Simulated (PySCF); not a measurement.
## Telling isomers of C7H10O apart by NMR

Level of theory: GFN2-xTB geometry, PBE0/pcSseg-1 with gauge-including orbitals, in PySCF 2.14.0 with density-fitted response routines (equivalent nuclei averaged, a single conformation, isolated molecule, non-relativistic Hamiltonian).

Shifts are taken against calculated references (same method and geometry level): 1H (31.72 ppm) and 13C (186.93 ppm) against TMS. Where no couplings were computed, multiplicities follow the n + 1 count of equivalent neighbours, and m marks all less simple cases (inequivalent or close neighbours, rings, F or P nearby). Shifts are as computed. Against solution values, carbons near 30 ppm lie about +3 ppm off and those near 130 ppm about +5 ppm. Of 1313 compounds with measured shifts, 239 miss one by over three times the rms of a fit or turn the order of signals round; such compounds aren't used in these exercises.

(1) Tabulate the signals of `C=C(C)[C@@H]1C=CCO1`, `O=C[C@@H]1C[C@@H]2C[C@@H]2C1` and their relative energies.

(2) What is the quickest way to tell C=C(C)[C@@H]1C=CCO1 from O=C[C@@H]1C[C@@H]2C[C@@H]2C1?

## Answers

(1) 
```tsv
SMILES	carbon types	δC	δH	E rel. (kcal/mol)
C=C(C)[C@@H]1C=CCO1	1×C 3×CH 2×CH2 1×CH3	157.6, 138.8, 135.0, 115.6, 97.5, 82.2, 18.7	6.02 (m, 1H), 5.73 (m, 1H), 5.60 (m, 1H), 5.18 (m, 1H), 5.14 (m, 1H), 5.08 (m, 1H), 5.04 (m, 1H), 1.84 (s, 3H)	15.1
O=C[C@@H]1C[C@@H]2C[C@@H]2C1	4×CH 3×CH2	213.1, 52.6, 32.4, 19.0, 8.1	9.85 (d, 1H), 2.56 (m, 2H), 2.36 (m, 1H), 2.06 (m, 2H), 1.17 (m, 2H), 0.33 (m, 1H), -0.59 (m, 1H)	0.0
```

Energies are electronic energies at PBE0/pcSseg-1 on these geometries, without zero-point or thermal terms, each for the one conformer computed, which needn't be the lowest.

(2) Count the carbon signals: 7 against 5. The first has a fully substituted alkene carbon (C) at 157.6 ppm, the second an aldehyde carbonyl carbon (CH) at 213.1 ppm. In the proton spectra the most deshielded non-exchanging signals are 6.02 (m, 1H) and 9.85 (d, 1H).

Of two timed runs behind this (PBE0/pcSseg-1 NMR shielding; inputs of 18 atoms), the shorter took 28 s of wall time and the longer 54 s, on one thread of AMD EPYC 7R13 or Arm Neoverse N1. The hosts were shared with other jobs, which can slow a run.
